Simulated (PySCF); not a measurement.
A series of related molecules.

All values: PBE0/pcSseg-1 (PySCF) at GFN2-xTB geometries, gas phase, one conformer each.

(1) Rank by the highest IAO charge on any atom, highest value first.
A. `C(n1c(C)c([SiH3])nn1)C`
B. `n1c(c(n(CC)n1)C)C#C`
C. `C(n1nnc(C#N)c1C)C`
D. `CCn1nnc(C(F)(F)F)c1C`

(2) Rank by dipole moment, highest first.
A. `[CH3:1][CH2:2][n:3]1[n:4][n:5][c:6]([Cl:7])[c:8]1[CH3:9]` with C1–C2–N3–N4 -94°
B. `[CH2:1]=[CH:2][c:3]1[n:4][n:5][n:6]([CH2:7][CH3:8])[c:9]1[CH3:10]` with C1–C2–C3–N4 0°, N5–N6–C7–C8 -96°
C. `[CH3:1][CH2:2][c:3]1[n:4][n:5][n:6]([CH2:7][CH3:8])[c:9]1[CH3:10]` with C1–C2–C3–N4 99°, N5–N6–C7–C8 -100°
D. `[CH:1]#[C:2][c:3]1[n:4][n:5][n:6]([CH2:7][CH3:8])[c:9]1[CH3:10]` with N5–N6–C7–C8 92°
E. `[CH3:1][CH2:2][n:3]1[n:4][n:5][c:6]([C:7]([F:8])([F:9])[F:10])[c:11]1[CH3:12]` with C1–C2–N3–N4 91°
F. `[CH3:1][CH2:2][n:3]1[n:4][n:5][c:6]([S:7][CH3:8])[c:9]1[CH3:10]` with C1–C2–N3–N4 -98°, N5–C6–S7–C8 -1°

Answers

(1) D (+0.804 e), A (+0.609 e), B (+0.204 e), C (+0.180 e).

(2) E (6.40 D), A (5.73 D), D (5.48 D), B (5.06 D), C (4.86 D), F (3.65 D).

All values together:

| SMILES | change | formula | μ (D) | HOMO (eV) | LUMO (eV) | lowest IAO charge (e) | highest IAO charge (e) | lowest Hirshfeld charge (e) | highest Hirshfeld charge (e) |
| --- | --- | --- | --- | --- | --- | --- | --- | --- | --- |
| CCn1nncc1C | parent | C5H9N3 | 5.16 | -7.17 | 0.21 | -0.433 (C) | +0.172 (H) | -0.152 (N) | +0.059 (H) |
| CCc1nnn(CC)c1C | H replaced by C2H5 | C7H13N3 | 4.86 | -6.79 | 0.30 | -0.431 (C) | +0.173 (H) | -0.152 (N) | +0.057 (H) |
| CCn1nnc(SC)c1C | H replaced by SCH3 | C6H11N3S | 3.65 | -5.87 | 0.12 | -0.494 (C) | +0.173 (H) | -0.141 (N) | +0.058 (H) |
| CCn1ccnn1 | CH3 replaced by H | C4H7N3 | 4.75 | -7.53 | 0.04 | -0.425 (C) | +0.173 (H) | -0.148 (N) | +0.067 (H) |
| CCn1nnc(C(F)(F)F)c1C | H replaced by CF3 | C6H8F3N3 | 6.40 | -7.83 | -0.39 | -0.438 (C) | +0.804 (C) | -0.137 (N) | +0.257 (C) |
| C=Cc1nnn(CC)c1C | H replaced by vinyl | C7H11N3 | 5.06 | -6.37 | -0.33 | -0.432 (C) | +0.173 (H) | -0.132 (N) | +0.058 (H) |
| CCn1nnc(Cl)c1C | H replaced by Cl | C5H8ClN3 | 5.73 | -7.05 | -0.14 | -0.436 (C) | +0.175 (H) | -0.152 (N) | +0.059 (H) |
| C#Cc1nnn(CC)c1C | H replaced by ethynyl | C7H9N3 | 5.48 | -6.80 | -0.26 | -0.436 (C) | +0.204 (H) | -0.135 (N) | +0.093 (H) |
| CCn1nnc(C#N)c1C | H replaced by CN | C6H8N4 | 7.69 | -7.76 | -0.79 | -0.439 (C) | +0.180 (H) | -0.213 (N) | +0.074 (C) |
| CCn1nnc(C)c1C | H replaced by CH3 | C6H11N3 | 4.93 | -6.77 | 0.25 | -0.437 (C) | +0.170 (H) | -0.153 (N) | +0.057 (H) |
| CCn1nnc([SiH3])c1C | H replaced by SiH3 | C5H11N3Si | 5.05 | -7.18 | 0.02 | -0.432 (C) | +0.609 (Si) | -0.144 (N) | +0.309 (Si) |
| CCn1nncc1C(F)(F)F | CH3 replaced by CF3 | C5H6F3N3 | 2.62 | -8.11 | -0.90 | -0.427 (C) | +0.802 (C) | -0.136 (N) | +0.262 (C) |

Conformers: `[CH3:1][CH2:2][n:3]1[n:4][n:5][cH:6][c:7]1[CH3:8]` with C1–C2–N3–N4 -93°; `[CH3:1][CH2:2][c:3]1[n:4][n:5][n:6]([CH2:7][CH3:8])[c:9]1[CH3:10]` with C1–C2–C3–N4 99°, N5–N6–C7–C8 -100°; `[CH3:1][CH2:2][n:3]1[n:4][n:5][c:6]([S:7][CH3:8])[c:9]1[CH3:10]` with C1–C2–N3–N4 -98°, N5–C6–S7–C8 -1°; `[CH3:1][CH2:2][n:3]1[cH:4][cH:5][n:6][n:7]1` with C1–C2–N3–C4 77°; `[CH3:1][CH2:2][n:3]1[n:4][n:5][c:6]([C:7]([F:8])([F:9])[F:10])[c:11]1[CH3:12]` with C1–C2–N3–N4 91°; `[CH2:1]=[CH:2][c:3]1[n:4][n:5][n:6]([CH2:7][CH3:8])[c:9]1[CH3:10]` with C1–C2–C3–N4 0°, N5–N6–C7–C8 -96°; `[CH3:1][CH2:2][n:3]1[n:4][n:5][c:6]([Cl:7])[c:8]1[CH3:9]` with C1–C2–N3–N4 -94°; `[CH:1]#[C:2][c:3]1[n:4][n:5][n:6]([CH2:7][CH3:8])[c:9]1[CH3:10]` with N5–N6–C7–C8 92°; `[CH3:1][CH2:2][n:3]1[n:4][n:5][c:6]([C:7]#[N:8])[c:9]1[CH3:10]` with C1–C2–N3–N4 -91°; `[CH3:1][CH2:2][n:3]1[n:4][n:5][c:6]([CH3:7])[c:8]1[CH3:9]` with C1–C2–N3–N4 -88°; `[CH3:1][CH2:2][n:3]1[n:4][n:5][c:6]([SiH3:7])[c:8]1[CH3:9]` with C1–C2–N3–N4 94°; `[CH3:1][CH2:2][n:3]1[n:4][n:5][cH:6][c:7]1[C:8]([F:9])([F:10])[F:11]` with C1–C2–N3–N4 -89°.

Q: Give the shifts from the parent, `CCn1nncc1C`.

A: 
| SMILES | change in μ (D) | change in HOMO (eV) | change in LUMO (eV) |
| --- | --- | --- | --- |
| CCc1nnn(CC)c1C | -0.30 | +0.38 | +0.09 |
| CCn1nnc(SC)c1C | -1.51 | +1.30 | -0.09 |
| CCn1ccnn1 | -0.41 | -0.36 | -0.17 |
| CCn1nnc(C(F)(F)F)c1C | +1.24 | -0.66 | -0.60 |
| C=Cc1nnn(CC)c1C | -0.10 | +0.80 | -0.54 |
| CCn1nnc(Cl)c1C | +0.57 | +0.12 | -0.35 |
| C#Cc1nnn(CC)c1C | +0.32 | +0.37 | -0.47 |
| CCn1nnc(C#N)c1C | +2.53 | -0.59 | -1.00 |
| CCn1nnc(C)c1C | -0.23 | +0.40 | +0.04 |
| CCn1nnc([SiH3])c1C | -0.11 | -0.01 | -0.19 |
| CCn1nncc1C(F)(F)F | -2.54 | -0.94 | -1.11 |

Timing: 12 timed runs behind this (PBE0/pcSseg-1 NMR shielding; inputs of 14 to 23 atoms) took 15 s to 2.5 min of wall time each (median 76 s), on one thread of various Arm Neoverse and Intel Xeon processors (where recorded). Some hosts were shared with other jobs.
